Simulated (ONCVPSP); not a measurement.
## Pa, ONCV: configuration errors across variants

- Element: protactinium
- Generator: ONCVPSP 4.0.1
- Type: optimised norm-conserving Vanderbilt (ONCV)
- Functional: PBE
- Relativity: scalar-relativistic
- Frozen core: [Xe] 4f14 5d10
- Valence charge: 13
- Reference configuration: 5f2 6s2 6p6 6d1 7s2
- Partial waves: 6s+7s: rc 2.70 bohr, ncon 4, nbas 8, qcut 3.9 1/bohr, 2 projectors; 6p: rc 3.00 bohr, ncon 3, nbas 7, qcut 5.7 1/bohr, 1 projector; 6d: rc 4.00 bohr, ncon 3, nbas 8, qcut 3.7 1/bohr, 1 projector; 5f: rc 1.40 bohr, ncon 4, nbas 7, qcut 8.9 1/bohr, 1 projector
- Local potential: polynomial inside 1.00 bohr (lpopt 3, dvloc0 -1 Ha)
- Core correction: none

All-electron excitation energies from the reference (eV): (1) 5f2 6s2 6p6 6d1 7s1 6.589; (2) 5f2 6s2 6p6 6d1 7s0 18.414; (3) 5f2 6s2 6p6 6d1.5 7s1.5 0.914.

A true bound ghost makes a file unfit for plane-wave use even where its test errors are small: the radial tests pick states by their node count and pass the ghost by.

Errors AE − PS in meV (a dash: test not solved or not reliable):

```tsv
change	(1)	(2)	(3)	bound ghosts	GHOST(+) flags above zero
base	-4.4	-14	-2.7	s, p, d	none
d: nbas 6	-4.4	-14	-2.7	s, p, d	none
s: qcut 2.9	-4.6	-16	-3.0	s, p, d	none
local potential polynomial inside 1.10 bohr (lpopt 1, dvloc0 0 Ha)	-2.8	-0.8	-2.7	s, p	d
p: ncon 5, nbas 9	-4.5	-15	-2.7	s, p, d	none
s: qcut 4.5	-4.3	-13	-2.5	s, p, d	none
s: qcut 2.5; p: qcut 3.6; d: qcut 2.4; f: qcut 5.7	-8.8	-46	+2.7	s, p, d, f	d, f
```

Q: Give the same row for: p: rc 3.8.

A: -4.2, -13, -2.6; bound ghosts: s, p, d; GHOST(+) flags above zero: none.

Cost: 8 timed runs behind this needed 4.8 to 4.9 s of wall time each (median 4.9 s), on one thread (processor not recorded).
